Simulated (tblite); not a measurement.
Parent: `[CH3:1][C@@H:2]([F:3])[CH2:4][SiH2:5][F:6]` with C1–C2–C4–Si5 -171°, C2–C4–Si5–F6 -174°, C3H8F2Si.

The geometries are computed with GFN2-xTB (gas phase). One conformer each, not checked by frequencies here.

| coordinate of the parent | value |
| --- | --- |
| C1–C2 | 1.521 Å |
| C2–F3 | 1.391 Å |
| C2–C4 | 1.521 Å |
| C4–Si5 | 1.902 Å |
| Si5–F6 | 1.615 Å |
| C1–C2–F3 | 108.3° |
| C1–C2–C4 | 113.4° |
| F3–C2–C4 | 108.7° |
| C2–C4–Si5 | 112.6° |
| C4–Si5–F6 | 105.5° |

Task: How does the shared frame change in `[F:1][CH2:2][CH2:3][SiH2:4][F:5]` with F1–C2–C3–Si4 -55°, C2–C3–Si4–F5 -175°, C2H6F2Si? Atoms pair as C2 = C2, F3 = F1, C4 = C3, Si5 = Si4, F6 = F5 (parent first).

Result: 
```csv
parent,relative,value in the relative,change
C2–F3,C2–F1,1.377 Å,-0.014
C2–C4,C2–C3,1.518 Å,-0.003
C4–Si5,C3–Si4,1.904 Å,+0.002
Si5–F6,Si4–F5,1.614 Å,-0.001
F3–C2–C4,F1–C2–C3,110.5°,+1.8
C2–C4–Si5,C2–C3–Si4,112.7°,+0.1
C4–Si5–F6,C3–Si4–F5,105.4°,-0.1
```

Of the parent's bonds, C2–F3 changes most (-0.014 Å). Point group C1 → C1.

Task: How does the shared frame change in `[CH3:1][C@@H:2]([Cl:3])[CH2:4][SiH2:5][F:6]` with C1–C2–C4–Si5 -169°, C2–C4–Si5–F6 -156°, C3H8ClFSi? Atoms pair as C1 = C1, C2 = C2, C4 = C4, Si5 = Si5, F6 = F6 (parent first).

Result: 
```json
{"parent": "C1–C2", "relative": "C1–C2", "value in the relative": "1.517 Å", "change": "-0.004"}
{"parent": "C2–C4", "relative": "C2–C4", "value in the relative": "1.518 Å", "change": "-0.003"}
{"parent": "C4–Si5", "relative": "C4–Si5", "value in the relative": "1.904 Å", "change": "+0.002"}
{"parent": "Si5–F6", "relative": "Si5–F6", "value in the relative": "1.615 Å", "change": "0.000"}
{"parent": "C1–C2–C4", "relative": "C1–C2–C4", "value in the relative": "113.5°", "change": "+0.1"}
{"parent": "C2–C4–Si5", "relative": "C2–C4–Si5", "value in the relative": "112.6°", "change": "0.0"}
{"parent": "C4–Si5–F6", "relative": "C4–Si5–F6", "value in the relative": "105.4°", "change": "-0.1"}
```

No shared bond changes by more than 0.004 Å. Bonds of the relative outside the shared frame: C2–Cl3 1.798 Å. Point group C1 → C1.

Task: How does the shared frame change in `[O:1]=[CH:2][C@@H:3]([F:4])[CH2:5][SiH2:6][F:7]` with O1–C2–C3–F4 -158°, C2–C3–C5–Si6 57°, C3–C5–Si6–F7 32°, C3H6F2OSi? Atoms pair as C1 = C2, C2 = C3, F3 = F4, C4 = C5, Si5 = Si6, F6 = F7 (parent first).

Result: 
```
   parent   relative  value in the relative  change
    C1–C2      C2–C3                1.504 Å  -0.017
    C2–F3      C3–F4                1.384 Å  -0.007
    C2–C4      C3–C5                1.516 Å  -0.005
   C4–Si5     C5–Si6                1.911 Å  +0.009
   Si5–F6     Si6–F7                1.611 Å  -0.004
 C1–C2–F3   C2–C3–F4                 109.0°    +0.7
 C1–C2–C4   C2–C3–C5                 111.4°    -2.0
 F3–C2–C4   F4–C3–C5                 112.0°    +3.3
C2–C4–Si5  C3–C5–Si6                 111.2°    -1.4
C4–Si5–F6  C5–Si6–F7                 105.9°    +0.4
```

Of the parent's bonds, C1–C2 changes most (-0.017 Å). Bonds of the relative outside the shared frame: O1=C2 1.198 Å. Point group C1 → C1.

Task: How does the shared frame change in `[CH2:1]=[C:2]([F:3])[CH2:4][SiH2:5][F:6]` with C1–C2–C4–Si5 -113°, C2–C4–Si5–F6 177°, C3H6F2Si? Atoms pair as C1 = C1, C2 = C2, F3 = F3, C4 = C4, Si5 = Si5, F6 = F6 (parent first).

Result: 
```csv
parent,relative,value in the relative,change
C1–C2,C1=C2,1.319 Å,-0.202
C2–F3,C2–F3,1.360 Å,-0.031
C2–C4,C2–C4,1.482 Å,-0.039
C4–Si5,C4–Si5,1.911 Å,+0.009
Si5–F6,Si5–F6,1.613 Å,-0.002
C1–C2–F3,C1–C2–F3,118.8°,+10.5
C1–C2–C4,C1–C2–C4,128.7°,+15.3
F3–C2–C4,F3–C2–C4,112.5°,+3.8
C2–C4–Si5,C2–C4–Si5,112.0°,-0.6
C4–Si5–F6,C4–Si5–F6,105.2°,-0.3
```

Of the parent's bonds, C1–C2 changes most (-0.202 Å). Point group C1 → C1.

Cost: 5 timed runs behind this (GFN2-xTB geometry optimisation; inputs of 11 to 14 atoms) took 0.3 to 0.48 s of wall time each (median 0.42 s), on one thread of various Arm Neoverse and Intel Xeon processors. The hosts were shared with other jobs.
